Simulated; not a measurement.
`FB(Cl)CCl` + `CCO` → `CCOB(F)Cl` + `CCl`  (ligand exchange at a B–C bond)

Gas-phase electronic energies from the program, PBE0-D4/def2-TZVP geometries. CCSD(T)/CBS adds triple-zeta CCSD(T) − MP2 to the extrapolated MP2 energy (def2 sets, frozen cores). This one scheme is used for every species. Functionals use def2-TZVPP. HSE06 is defined as in plane-wave codes. One conformer a species, not always the lowest.

CCSD(T)/CBS gives -1.47 eV.

Task: Another level gave -1.49 eV. Which?
A. r2SCANh/def2-TZVPP
B. HSE06-D4/def2-TZVPP
C. BHLYP-D4/def2-TZVPP
D. revPBE/def2-TZVPP

Result: A. r2SCANh -1.49, HSE06-D4 -1.44, revPBE -1.36, BHLYP-D4 -1.56 eV.

Largest T1 diagnostic among the species: 0.011.

At CCSD(T), def2-SVP lies −0.12 eV from the extrapolated value and def2-TZVPP −0.00 eV. From BLYP to BHLYP (50 % exact exchange), in def2-TZVPP and without D4, ΔE moves by −0.10 eV.

CCSD(T)/CBS has its own doubt, a few kJ/mol and more with outer-core shells, so smaller differences from it don't rank the levels.

Wall times of runs on species here (5 to 11 atoms): HSE06-D4/def2-TZVPP single point, 1.6 s on 2 threads; PBE0-D4/def2-TZVP vibrational analysis (4 runs), 16 s to 2.6 min each on 2 to 4 threads. They ran on AMD EPYC 7B13 or Arm Neoverse V1 (where recorded). Some hosts were shared, so the times are rough. The program was a development build.
